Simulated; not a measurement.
Reactions of C₂H₆BFO (`CCOBF`).

Isolated molecules relaxed with PBE0-D4/def2-TZVP; ΔE leaves out vibrations. CCSD(T)/CBS is the MP2 limit (def2-TZVPP, def2-QZVPP) plus CCSD(T) − MP2 in def2-TZVPP, frozen cores. This one scheme is used for every species. Functionals use def2-TZVPP. B3LYP here is the variant with VWN-RPA as its local correlation; programs differ in this. def2 core potentials past Kr. For Se, Zr outer-core shells are correlated without core-valence functions, which leaves a few kJ/mol of doubt a bond. Scalar relativity is left out up to krypton. Each species was taken in one conformer, which may not be the lowest.

```json
{"reaction": "`CCOBF` + `CC[O][Zr]([OH])([OH])[O]CC` → `CC[O][Zr]([OH])([O]CC)[O]CC` + `OBF`", "B3LYP-D4 (kJ/mol)": "-10", "ωB97X-V (kJ/mol)": "-7"}
{"reaction": "`CCOBF` + `BNCC` → `BN(C)CC` + `COBF`", "B3LYP-D4 (kJ/mol)": "41", "ωB97X-V (kJ/mol)": "42"}
{"reaction": "`CCOBF` + `N=CO` → `O/C=N/BF` + `CCO`", "B3LYP-D4 (kJ/mol)": "59", "ωB97X-V (kJ/mol)": "65"}
{"reaction": "`CCOBF` + `OBCl` → `CCOBCl` + `OBF`", "B3LYP-D4 (kJ/mol)": "0", "ωB97X-V (kJ/mol)": "0"}
{"reaction": "`CCOBF` + `C[SiH2]CF` → `C[SiH2]C(F)BF` + `CCO`", "B3LYP-D4 (kJ/mol)": "146", "ωB97X-V (kJ/mol)": "142"}
{"reaction": "`CCOBF` + H–F → `FBOCF` + CH₄", "B3LYP-D4 (kJ/mol)": "12", "ωB97X-V (kJ/mol)": "12"}
{"reaction": "`CCOBF` + `CC[SeH]` → `CC[Se]BF` + `CCO`", "B3LYP-D4 (kJ/mol)": "81", "ωB97X-V (kJ/mol)": "80"}
```

Question: Give the CCSD(T)/CBS values in the same order. (An estimate is asked.)

Answer: the program gave: -9, 41, 67, -1, 144, 26, 75 kJ/mol.

Largest T1 diagnostic: 0.015, for `CC[O][Zr]([OH])([OH])[O]CC`.

Wall-clock times of runs on species here (2 to 27 atoms): PBE0-D4/def2-TZVPP single point (19 runs), 0.15 to 14 s each on 2 to 11 threads, plus one NVIDIA H100 GPU for 3 of the runs; PBE0-D4/def2-TZVP vibrational analysis (15 runs), 1.2 s to 17 min each on 2 to 4 threads. They ran on various AMD EPYC, Arm Neoverse and Intel Xeon processors (where recorded). Some hosts and some GPUs were shared with other jobs. The program was a development build.
